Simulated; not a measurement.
Reactions of C₂HCl₃Ti, SMILES `C#[C][Ti]([Cl])([Cl])[Cl]`.

Isolated molecules relaxed with PBE0-D4/def2-TZVP; ΔE leaves out vibrations. CCSD(T)/CBS is the MP2 limit (def2-TZVPP, def2-QZVPP) plus CCSD(T) − MP2 in def2-TZVPP, frozen cores. This one scheme is used for every species. DFT in def2-TZVPP. Elements past krypton have def2 core potentials. For Br, Ga, Ge, I, Na, Se, Te, Ti outer-core shells are correlated without core-valence functions, which leaves a few kJ/mol of doubt a bond. Scalar relativity is left out up to krypton. Each species was taken in one conformer, which may not be the lowest.

| reaction | ωB97X-V (kcal/mol) | PBE0-D4 (kcal/mol) | CCSD(T)/CBS(def2) (kcal/mol) |
| --- | --- | --- | --- |
| `C#[C][Ti]([Cl])([Cl])[Cl]` + HI → `[Cl][Ti]([Cl])([Cl])[I]` + `C#C` | -26.4 | -28.1 | -29.4 |
| `C#[C][Ti]([Cl])([Cl])[Cl]` + `Cl[SiH]1CS1` → `[Cl][Ti]([Cl])([Cl])[Cl]` + `C#C[SiH]1CS1` | -15.3 | -15.7 | -15.5 |
| `C#[C][Ti]([Cl])([Cl])[Cl]` + `[F][GeH2][Cl]` → `[F][Ti]([Cl])([Cl])[Cl]` + `C#[C][GeH2][Cl]` | -24.5 | -23.3 | -21.5 |
| `C#[C][Ti]([Cl])([Cl])[Cl]` + `[TeH]CI` → `[Cl][Ti]([Cl])([Cl])[I]` + `C#CC[TeH]` | -35.0 | -37.9 | -35.2 |
| `C#[C][Ti]([Cl])([Cl])[Cl]` + `C[SeH]` → `C[Se][Ti]([Cl])([Cl])[Cl]` + `C#C` | -18.8 | -20.5 | -22.2 |
| `C#[C][Ti]([Cl])([Cl])[Cl]` + `C=COCO` → `C=C[O][Ti]([Cl])([Cl])[Cl]` + `C#CCO` | -34.4 | -34.6 | -33.9 |
| `C#[C][Ti]([Cl])([Cl])[Cl]` + `[SH][Ga]([Cl])[Cl]` → `[SH][Ti]([Cl])([Cl])[Cl]` + `C#[C][Ga]([Cl])[Cl]` | -2.9 | -2.7 | -3.9 |
| `C#[C][Ti]([Cl])([Cl])[Cl]` + HBr → `[Cl][Ti]([Cl])([Cl])[Br]` + `C#C` | -29.3 | -29.8 | -30.6 |
| `C#[C][Ti]([Cl])([Cl])[Cl]` + `C[Se]CO` → `C[Se][Ti]([Cl])([Cl])[Cl]` + `C#CCO` | -20.6 | -22.8 | -22.5 |
| `C#[C][Ti]([Cl])([Cl])[Cl]` + `[CH3][Na]` → `[CH3][Ti]([Cl])([Cl])[Cl]` + `C#[C][Na]` | -21.1 | -16.8 | -18.8 |

Largest T1 diagnostic: 0.026, for `[SH][Ti]([Cl])([Cl])[Cl]`, so its coupled-cluster energy is less sure.

Wall times of runs on species here (2 to 11 atoms): PBE0-D4/def2-TZVPP single point (26 runs), 0.35 to 16 s each on 2 to 4 threads, plus one NVIDIA H100 GPU for 2 of the runs; PBE0-D4/def2-TZVP vibrational analysis (23 runs), 3.5 s to 11 min each on 2 to 4 threads, plus one NVIDIA H100 GPU for one of the runs. They ran on various AMD EPYC, Arm Neoverse and Intel Xeon processors (where recorded). Some hosts and some GPUs were shared, and the program was a development build.
